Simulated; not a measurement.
Calculated with an electronic-structure code (gas phase, PBE0-D4/def2-TZVP geometries, no zero-point term in ΔE). CCSD(T)/CBS adds triple-zeta CCSD(T) − MP2 to the extrapolated MP2 energy (def2 sets, frozen cores). DFT in def2-TZVPP. B3LYP here is the variant with VWN-RPA as its local correlation; programs differ in this. For Ge outer-core shells are correlated without core-valence functions, which leaves a few kJ/mol of doubt a bond. Scalar relativity is left out up to krypton. Each species was taken in one conformer, which may not be the lowest.

`N[CH2][GeH2][NH2]` → `[NH2][GeH]` + CH₃NH₂  (germylene formation by 1,1-elimination)

| level | ΔE (eV) |
| --- | --- |
| r2SCAN-D4 | 0.65 |
| PBE0-D4 | 0.66 |
| B3LYP-D4 | 0.41 |
| ωB97M-V | 0.54 |
| PBE0 | 0.58 |
| B3LYP | 0.27 |
| CCSD(T)/def2-TZVPP | 0.71 |
| MP2/CBS(def2) | 0.75 |

Task: What does CCSD(T)/CBS give? (An estimate is asked.)

Result: The calculation gave: +0.63 eV. The listed levels differ from it by 0.02, 0.03, -0.22, -0.09, -0.05, -0.36, 0.08, 0.12 eV.

Largest T1 diagnostic among the species: 0.015.

In def2-TZVPP, CCSD(T) changes the Hartree–Fock value by +0.28 eV (the triples alone add +0.02 eV) and MP2 changes it by +0.40 eV. The D4 term adds +0.14 eV with B3LYP and +0.08 eV with PBE0; it sums over pairs of atoms, weighted by their polarisabilities, and B3LYP, whose exchange is more repulsive, gets the larger term. From PBE to PBE0 (25 % exact exchange), in def2-TZVPP and without D4, ΔE moves by +0.16 eV.

CCSD(T)/CBS has its own doubt, a few kJ/mol and more with outer-core shells, so smaller differences from it don't rank the levels.

Wall-clock times of runs on species here (5 to 12 atoms): PBE0-D4/def2-TZVPP single point (3 runs), 1.1 to 3.2 s each on 2 to 4 threads; r2SCAN-D4/def2-TZVPP single point (3 runs), 1.9 to 4.8 s each on 2 to 4 threads; PBE0-D4/def2-TZVP relaxation (3 runs), 4.4 to 31 s each on 2 to 4 threads; PBE0-D4/def2-TZVP vibrational analysis (2 runs), 20 to 25 s each on 2 threads. The processor was Arm Neoverse V1 (where recorded). Some hosts were shared, so the times are rough. The program was a development build.
